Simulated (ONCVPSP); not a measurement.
## silicon (Si): ONCV pseudisation with PBE, scalar-relativistic reference atom.

```json
{"Element": "Si (Z = 14)", "Generator": "ONCVPSP 4.0.1", "Type": "optimised norm-conserving Vanderbilt (ONCV)", "Functional": "PBE", "Relativity": "scalar-relativistic", "Frozen core": "[Ne]", "Valence charge": "4", "Reference configuration": "3s2 3p0.5 (charge +1.5)", "Partial waves": "3s: rc 1.25 bohr, ncon 4, nbas 8, qcut 5.5 1/bohr, 1 projector; 3p: rc 1.55 bohr, ncon 4, nbas 8, qcut 4.6 1/bohr, 2 projectors, debl 0.7 Ha; d scattering state at 0.29 Ha: rc 1.60 bohr, ncon 4, nbas 7, qcut 6.6 1/bohr, 2 projectors, debl 0.8 Ha", "Local potential": "polynomial inside 1.15 bohr (lpopt 5, dvloc0 3 Ha)", "Core correction": "Teter function fitted to the true core (icmod 2), fcfact 0.5"}
```

All-electron outer shells of the reference configuration (PBE, scalar-relativistic, ld1.x):

| shell | level (eV) | outermost node (bohr) | outermost maximum (bohr) |
| --- | --- | --- | --- |
| 2s | -154.64 | 0.15 | 0.45 |
| 2p | -110.73 | – | 0.39 |
| 3s | -23.66 | 0.72 | 1.73 |
| 3p | -15.95 | 0.71 | 1.96 |

Question: Does this generation succeed?

Answer: No. ONCVPSP 4.0.1 stopped with "optimize: ERROR ps0norm > uunorm, code will stop": the continuity conditions at rc already need more norm inside rc than the all-electron wave has, so norm conservation cannot be met. It happened in the s channel.

The ONCVPSP run behind this lasted 0.24 s of wall time on one thread (processor not recorded).
